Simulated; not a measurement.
All-electron atom: Ge2+ in [Ar] 3d10 4s2. All-electron calculation, scalar-relativistic Kohn-Sham, PBEsol, spin-polarised, spherical densities, finite nucleus; Fermi nuclear charge, rms radius 4.0742 fm. Program: a radial shooting solver on a logarithmic mesh with Libxc functionals.

Local quantities along the radius. ELF = 1/(1 + alpha^2) is the electron localisation function; alpha = (tau - tau_W)/tau_unif compares the Pauli kinetic energy density with that of the uniform gas (summed over spins); -r V(r) is the screened charge that the Kohn-Sham potential of spin up presents (atomic units); 4 pi r^2 rho is in e/bohr. tau is taken from the large components.

r (bohr),ELF,alpha,-r V(r),4 pi r^2 rho
0.002366,1.000,0.01850,31.72,1.589
0.00308,1.000,0.01919,31.62,2.536
0.004043,1.000,0.02048,31.50,4.047
0.005307,0.999,0.02259,31.33,6.335
0.00691,0.999,0.02582,31.12,9.554
0.009071,0.999,0.03112,30.84,14.12
0.01191,0.998,0.03997,30.47,20.01
0.01563,0.997,0.05566,30.01,26.82
0.02035,0.993,0.08466,29.43,33.28
0.02671,0.979,0.1475,28.69,38.08
0.03506,0.920,0.2951,27.78,39.20
0.04565,0.712,0.6355,26.71,36.51
0.05992,0.382,1.272,25.38,32.56
0.07865,0.298,1.534,23.83,32.39
0.1032,0.510,0.9795,22.07,38.41
0.1344,0.749,0.5787,20.14,45.06
0.1764,0.788,0.5188,17.95,43.31
0.2316,0.532,0.9381,15.59,31.92
0.3016,0.231,1.822,13.18,23.28
0.3958,0.432,1.147,10.75,25.11
0.5196,0.734,0.6015,8.390,28.73
0.682,0.759,0.5634,6.343,23.46
0.8881,0.589,0.8357,4.862,13.41
1.166,0.288,1.572,3.832,5.934
1.53,0.216,1.906,3.213,2.781
1.992,0.446,1.115,2.884,1.485
2.615,0.753,0.5731,2.606,0.5997
3.432,0.859,0.4055,2.408,0.1366
4.505,0.836,0.4437,2.280,0.01418
5.867,0.600,0.8159,2.114,0.0005794

On this mesh the ELF has minima near r = 0.079, 0.30, 1.3 bohr, which separate the shells, and maxima near 0.15 (0.80), 0.60 (0.77), 3.9 (0.86).

Run time: the calculation behind this took 0.22 s of wall time on one thread of Arm Neoverse N1. The host was shared, so the time is rough.
